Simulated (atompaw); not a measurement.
## PBE PAW (atompaw) dataset for Te (Z = 52), scalar-relativistic all-electron reference.

atompaw 4.2.0.5 was run on this input:

```
Te 52
GGA-PBE scalarrelativistic loggrid 1500 logderivrange -5 5 251
5 5 4 0 0 0
5 1 4
0 0 0
c
c
c
c
v
c
c
c
v
c
v
2
1.55 1.30 1.45 0.95
y
-0.65
n
y
-0.05
n
y
1.4
n
custom polynom2 7 10 vanderbiltortho besselshape
bessel
1.55
1.55
1.55
1.55
1.10
1.55
PWSCFOUT
UPFDX 0.0125d0 UPFXMIN -7.d0 UPFZMESH 52.d0
END
```

Command:

```bash
atompaw < Te.input > Te.log
```

The program printed (summary file):

```
Completed calculations for Te (AE)

 Exchange-correlation type: GGA, Perdew-Burke-Ernzerhof

 Radial integration grid is logarithmic
 r0 =   1.6774151E-04 h =   8.7225585E-03   n =      1500 rmax =   8.0000000E+01

 Scalar relativistic calculation

 AEatom converged in  34 iterations
   nz     =  52.00
   delta  =       2.781728838986E-15

 All Electron Orbital energies:
  n  l      occupancy      energy
  1  0      2.0000000E+00 -2.3247109E+03
  2  0      2.0000000E+00 -3.5649339E+02
  3  0      2.0000000E+00 -7.0943618E+01
  4  0      2.0000000E+00 -1.2082281E+01
  5  0      2.0000000E+00 -1.1104622E+00
  2  1      6.0000000E+00 -3.2001236E+02
  3  1      6.0000000E+00 -5.9086363E+01
  4  1      6.0000000E+00 -8.4089131E+00
  5  1      4.0000000E+00 -4.3755969E-01
  3  2      1.0000000E+01 -4.1163048E+01
  4  2      1.0000000E+01 -3.0614359E+00

 Total energy
   Total                    :   -13588.96329560059894

 ---
 Completed calculations for Te (SC)

 Exchange-correlation type: GGA, Perdew-Burke-Ernzerhof

 Radial integration grid is logarithmic
 r0 =   1.6774151E-04 h =   8.7225585E-03   n =      1500 rmax =   8.0000000E+01

 Scalar relativistic calculation

 SCatom converged in   4 iterations
   nz     =  52.00
   delta  =       1.618108183767E-16

 Valence Electron Orbital energies:
  n  l      occupancy      energy
   5  0      2.0000000E+00 -1.1104622E+00
   5  1      4.0000000E+00 -4.3755969E-01
   4  2      1.0000000E+01 -3.0614359E+00

 Total energy
   Total                    :   -13588.96329556956880
   Valence                  :     -511.97401109891973

 PAW parameters:
       lmax =            2
         rc =    1.5516582664203495
        irc =         1048
   rc_shape =    1.3032386491452730
    rc_vloc =    1.4597416861680121
    rc_core =   0.95198390281663248
   Vloc: truncated form - Vps(r)=A.sin(qr)/r for r<rc
   Projector type: improved polynomial pseudization + Vanderbilt ortho.
   Bessel compensation charge shape zeroed at   1.3032E+00

 Number of basis functions     6
 No.   n  nodes  l      Energy         Cp coeff         Occ
  1    5    4    0   -0.1110462E+01  0.4486030E+05  0.2000000E+01
  2  999    5    0   -0.6500000E+00  0.2142663E+05  0.0000000E+00
  3    5    3    1   -0.4375597E+00  0.2183969E+05  0.4000000E+01
  4  999    4    1   -0.5000000E-01  0.5617187E+04  0.0000000E+00
  5    4    1    2   -0.3061436E+01 -0.3423733E+00  0.1000000E+02
  6  999    2    2    0.1400000E+01  0.1367704E+01  0.0000000E+00

 Eigenvalues of overlap operator (in the basis of projectors):
    1        1.19331080E+00
    2        2.23795148E+00
    3        2.91895270E+00
    4        1.44487197E+04
    5        3.02447080E+04
    6        4.69541538E+05

 Orbital leakage outside PAW augmentation regions
   orb  is_core?  %out_of_sphere
   1 0    T           0.00
   2 0    T          -0.00
   3 0    T           0.00
   4 0    T           0.73
   5 0    F          77.82
   2 1    T           0.00
   3 1    T           0.00
   4 1    T           1.80
   5 1    F          90.24
   3 2    T           0.00
   4 2    F           8.24

 Summary of PAW energies
   Total valence energy     :   -511.93167731042126
   Smooth energy            :    172.46807103796777
   One center               :   -684.39974834838904
   Smooth kinetic           :     60.21393575190287
   Vloc energy              :     19.80279777679300
   Smooth exch-corr         :    -34.34062505437306
   One-center xc            :   -316.69125079380080
```

A Bessel basis up to 400 Ry misses an occupied level by 0.07 Ry, so cutoffs were not judged. Note: ghost states, extra bound levels that the all-electron valence spectrum of the same l lacks: s at -251.6 eV, p at -75.9 eV (other channels not judged).

The run took about 5.9 s on one core of a shared server CPU.
